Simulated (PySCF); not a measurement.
**How good is the calculation?**

Bonds (- single, = double, # triple, : aromatic): C1-C2, C2-C3, C2-C4, C2-S5, S5=O6, S5=O7, S5-O8. C1 carries H9, H10, H11; C3 carries H12, H13, H14; C4 carries H15, H16, H17; O8 carries H18.

Equivalent nuclei averaged, non-relativistic Hamiltonian, gas phase, single conformer. Shieldings: GIAO PBE0/pcSseg-1; GFN2-xTB structure; PySCF 2.14.0 with density-fitted response routines.

Reference values: measured (solution, not stated per compound (mostly CDCl3 or CCl4); Pretsch, Buehlmann, Badertscher, Structure Determination of Organic Compounds, 4th ed. (2009)).
```tsv
atoms	quantity	reference	computed	computed, scaled
C2	δ ¹³C	55.9	67.0	63.1
C1/C3/C4	δ ¹³C	25.0	23.7	20.9
```

Computed shifts are σ(ref) − σ with the named reference compound (TMS for H and C) calculated as an isolated molecule at the same level. The measured values may be among those fitted. Expected solution values come from regression of measured δ (H and C: mostly CDCl3, vs TMS) on computed σ: ¹³C (scatter 2.1 ppm rms, 2.3 ppm with the 13 outliers that the fit left out). Occasional misses reach two or three times the rms, and more in compound classes unlike the fitted ones.

How far are the unscaled ¹³C shifts from the references?

Answers

Mean signed difference +4.90 ppm, mean absolute 6.20 ppm over 2 comparisons; the largest is +11.1 ppm at C2 (fully substituted sp3 carbon bonded to S).

The PBE0/pcSseg-1 NMR shielding run behind this (18 atoms in its input) took 31 s of wall time on one thread (processor not recorded).
